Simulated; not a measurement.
Problem. Lr4+, 99 electrons, occupied as [Hg] 5f13 6p5 7s1 (not the ground configuration). All-electron calculation, Dirac Kohn-Sham, exchange-only PBE, spin-unpolarised, spherical densities, finite nucleus; open shells fill j = l - 1/2 first; Fermi nuclear charge, rms radius 5.95 fm (estimated from 0.836 A^(1/3) + 0.57 fm). Program: a radial shooting solver on a logarithmic mesh with Libxc functionals. Some entries of the table are withheld. Estimate them.

| orbital | occ. | eigenvalue (Ry) | <r> (bohr) | <r^2> (bohr^2) |
|---|---|---|---|---|
| 1s1/2 | 2 | -11267.41 | 0.01143 | 0.0001871 |
| 2s1/2 | 2 | -2204.003 | 0.04704 | 0.002700 |
| 2p1/2 | 2 | -2138.051 | 0.03733 | 0.001800 |
| 2p3/2 | 4 | -1636.037 | 0.04918 | 0.002952 |
| 3s1/2 | 2 | -578.1315 | 0.1234 | 0.01760 |
| 3p1/2 | 2 | -546.9420 | 0.1149 | 0.01557 |
| 3p3/2 | 4 | -427.9163 | 0.1361 | 0.02157 |
| 3d3/2 | 4 | -378.9352 | 0.1165 | 0.01594 |
| 3d5/2 | 6 | -356.6250 | 0.1225 | 0.01750 |
| 4s1/2 | 2 | -159.0541 | 0.2656 | 0.07985 |
| 4p1/2 | 2 | -144.3102 | 0.2620 | 0.07835 |
| 4p3/2 | 4 | -111.5717 | 0.3018 | 0.1035 |
| 4d3/2 | 4 | -88.38483 | 0.2947 | 0.1000 |
| 4d5/2 | 6 | -82.68034 | 0.3059 | 0.1075 |
| 4f5/2 | 6 | -52.12684 | 0.2873 | 0.09570 |
| 4f7/2 | 8 | -50.51437 | 0.2926 | 0.09911 |
| 5s1/2 | 2 | -39.86601 | 0.5359 | 0.3214 |
| 5p1/2 | 2 | -33.63569 | 0.5497 | 0.3398 |
| 5p3/2 | 4 | -24.92563 | 0.6324 | 0.4492 |
| 5d3/2 | 4 | -15.81669 | 0.6854 | 0.5333 |
| 5d5/2 | 6 | -14.53798 | 0.7128 | 0.5769 |
| 6s1/2 | 2 | -8.49111 | 1.156 | 1.490 |
| 6p1/2 | 2 | (1) | 1.263 | 1.787 |
| 6p3/2 | 3 | (2) | 1.496 | 2.505 |
| 5f5/2 | 6 | -4.36438 | (3) | 1.040 |
| 5f7/2 | 7 | -4.15704 | (4) | 1.099 |
| 6d3/2 | 0 | -2.83251 | 1.968 | 4.381 |
| 7s1/2 | 1 | -2.70810 | 2.602 | 7.500 |
| 6d5/2 | 0 | -2.70652 | 2.055 | 4.770 |
| 7p1/2 | 0 | -2.20854 | 2.939 | 9.577 |
| 7p3/2 | 0 | -1.92598 | 3.333 | 12.30 |

Solution. 
(1) 6p1/2 eigenvalue (Ry): -6.52805
(2) 6p3/2 eigenvalue (Ry): -5.02755
(3) 5f5/2 <r> (bohr): 0.9350
(4) 5f7/2 <r> (bohr): 0.9605

Time and hardware: the calculation behind this needed 0.29 s of wall time on one thread of Arm Neoverse N1. The host was shared with other jobs.
